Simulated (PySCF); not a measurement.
Isomers of C2H6OSi. Gas-phase values, no solvent. One relaxed conformer stands for each flexible species; it need not be the lowest. Strings in code marks are SMILES.

Method: PBE-D3(BJ)/def2-TZVP // B3LYP-D3(BJ)/def2-TZVP run with PySCF. All candidates: neutral, multiplicity 1. Excitations are Tamm–Dancoff values on a coarser integration grid. The basis has no diffuse functions, so Rydberg states are missing or too high.

- S1 excitation (TDA) = 4.66 eV
- LUMO = -1.77 eV
- brightest of the four lowest singlets (TDA) = 5.59 eV

Which member has these values?
(A) `CC(O)=[SiH2]` (Si–C–O–H torsion 17°)
(B) `C=[SiH]CO` (C–Si–C–O torsion -4°, Si–C–O–H torsion -49°)
(C) `C[C@@H]1O[SiH2]1`
(D) `C/C=[SiH]\O` (C–Si–O–H torsion 0°)

B, `C=[SiH]CO` (C–Si–C–O torsion -4°, Si–C–O–H torsion -49°). The others give `CC(O)=[SiH2]` (Si–C–O–H torsion 17°): 4.37 eV, -2.18 eV, 4.84 eV; `C/C=[SiH]\O` (C–Si–O–H torsion 0°): 4.02 eV, -0.98 eV, 5.41 eV; `C[C@@H]1O[SiH2]1`: 5.33 eV, -1.29 eV, 5.60 eV
